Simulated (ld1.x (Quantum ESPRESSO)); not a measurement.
## LDA (PZ) ultrasoft dataset for indium (In), scalar-relativistic all-electron reference.

The input file (ld1.x (Quantum ESPRESSO) 7.5):

```
&input
   title='In', zed=49., rel=1, dft='PZ', iswitch=3,
   config='[Kr] 4d10 5s2 5p1 5d-2',
   nld=3, rlderiv=3.15, eminld=-3.0, emaxld=5.0, deld=0.02
 /
 &inputp
   pseudotype=3, tm=.true., lloc=-1, rcloc=1.50,
   nlcc=.true., rcore=1.05,
   which_augfun='PSQ', rmatch_augfun_nc=.true.,
   file_pseudopw='In.UPF', file_wfcaegen='ae.wfc', file_wfcncgen='nc.wfc', file_beta='beta', file_chi='chi', file_wfcusgen='us.wfc'
 /
6
5S  1  0   2.00   0.00  1.30  1.65  0.0
5S  1  0   0.00   0.10  1.30  1.65  0.0
5P  2  1   1.00   0.00  2.05  2.80  0.0
5P  2  1   0.00   2.40  2.05  2.80  0.0
5D  3  2  -2.00   0.20  2.60  2.90  0.0
5D  3  2  -2.00   2.55  2.60  2.90  0.0
 &test
   configts(1)='5s2 5p1'
 /
```

Command:

```bash
ld1.x < In.in > In.out
```

Resulting log (shortened: banner, matrices, multipoles, cross overlaps and the repeated all-electron block are left out):

```
[... start of the log left out ...]

     Computing logarithmic derivative in   3.16435
       Zero norm: self consistency problem; state:  1 (l=  0, j=0.0)
       Zero norm: self consistency problem; state:  1 (l=  0, j=0.0)
       Zero norm: self consistency problem; state:  1 (l=  0, j=0.0)
       Zero norm: self consistency problem; state:  1 (l=  0, j=0.0)
       Zero norm: self consistency problem; state:  1 (l=  0, j=0.0)
       Zero norm: self consistency problem; state:  1 (l=  0, j=0.0)
       Zero norm: self consistency problem; state:  1 (l=  0, j=0.0)
       Zero norm: self consistency problem; state:  1 (l=  0, j=0.0)
       Zero norm: self consistency problem; state:  1 (l=  0, j=0.0)
       Zero norm: self consistency problem; state:  1 (l=  0, j=0.0)
       Zero norm: self consistency problem; state:  1 (l=  0, j=0.0)
       Zero norm: self consistency problem; state:  1 (l=  0, j=0.0)
       Zero norm: self consistency problem; state:  1 (l=  0, j=0.0)
       Zero norm: self consistency problem; state:  1 (l=  0, j=0.0)
       Zero norm: self consistency problem; state:  1 (l=  0, j=0.0)
       Zero norm: self consistency problem; state:  1 (l=  0, j=0.0)
       Zero norm: self consistency problem; state:  1 (l=  0, j=0.0)
       Zero norm: self consistency problem; state:  1 (l=  0, j=0.0)
       Zero norm: self consistency problem; state:  1 (l=  0, j=0.0)
       Zero norm: self consistency problem; state:  1 (l=  0, j=0.0)
       Zero norm: self consistency problem; state:  1 (l=  0, j=0.0)
       Zero norm: self consistency problem; state:  1 (l=  0, j=0.0)
       Zero norm: self consistency problem; state:  1 (l=  0, j=0.0)
       Zero norm: self consistency problem; state:  1 (l=  0, j=0.0)
       Zero norm: self consistency problem; state:  1 (l=  0, j=0.0)
       Zero norm: self consistency problem; state:  1 (l=  0, j=0.0)
       Zero norm: self consistency problem; state:  1 (l=  0, j=0.0)

 %%%%%%%%%%%%%%%%%%%%%%%%%%%%%%%%%%%%%%%%%%%%%%%%%%%%%%%%%%%%%%%%%%%%%%%%%%%%%%
     Error in routine run_pseudo (1):
     Errors in PS-KS equation
 %%%%%%%%%%%%%%%%%%%%%%%%%%%%%%%%%%%%%%%%%%%%%%%%%%%%%%%%%%%%%%%%%%%%%%%%%%%%%%

     stopping ...
```

The run stopped because the pseudo-atom solver did not find the valence states with the expected number of nodes, which is the usual sign of a ghost state.

The run took about 0.69 s on one core of a shared server CPU.
